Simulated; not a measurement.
Neutral roentgenium inside a hard spherical wall (all orbitals vanish at R), configuration held at [Rn] 5f14 6d10 7s1 and not refilled when levels cross. Calculated with a radial shooting solver on a logarithmic mesh with Libxc functionals: scalar-relativistic Kohn-Sham, LDA (Slater exchange, VWN5 correlation), spin-polarised, spherical densities, finite nucleus; open shells are filled with parallel spins first (spin-orbit coupling, left out, can overturn this in heavy ions); Fermi nuclear charge, rms radius 6.05 fm (estimated from 0.836 A^(1/3) + 0.57 fm). Eigenvalues in eV for spin up, with the zero of energy where the potential of the charges vanishes at infinity; a dash marks a level that is unbound or too diffuse for the functional's potential to be trusted. A positive occupied level is held by the wall or, in an anion where self-interaction has pushed it up, behind a barrier. The pressure on the wall is -dE/dV.

R (bohr)  E (hartree)  kinetic (hartree)    e(5f)    e(6p)   e(7s)   e(6d)  e(7p, empty)  e(7d, empty)  pressure (GPa)
free      -45759.6033          60047.678  -63.308  -56.496  -8.848  -6.767        -1.029             -               0
15        -45759.6033          60047.678  -63.308  -56.496  -8.848  -6.767        -1.024         1.563        < 0.0001
12        -45759.6033          60047.678  -63.307  -56.496  -8.848  -6.766        -0.997         2.251        < 0.0001
10        -45759.6033          60047.679  -63.303  -56.492  -8.845  -6.763        -0.919         3.125         0.00137
6         -45759.5872          60047.816  -62.708  -55.921  -8.356  -6.256         0.906         9.998            1.60
4         -45759.2212          60049.919  -57.292  -50.948  -3.061  -1.667        11.384        31.817            93.3
3.5       -45758.7035          60052.450  -52.658  -46.861   2.345   2.445        20.694        47.629             302
3         -45757.3608          60058.528  -44.309  -39.698  13.877  10.397        39.419        76.133            1110
2.5       -45753.4557          60075.353  -28.417  -26.065  41.272  27.362        80.727        132.56            4940
2         -45739.8389          60131.428    5.413    5.936  116.93  70.186        183.84        260.42           29400
1.5       -45677.5488          60368.654   93.493   113.52  370.27  212.50        495.33        615.92          272000

Run times: 11 timed runs behind this needed 0.33 to 0.41 s of wall time each (median 0.37 s), on one thread (processor not recorded).
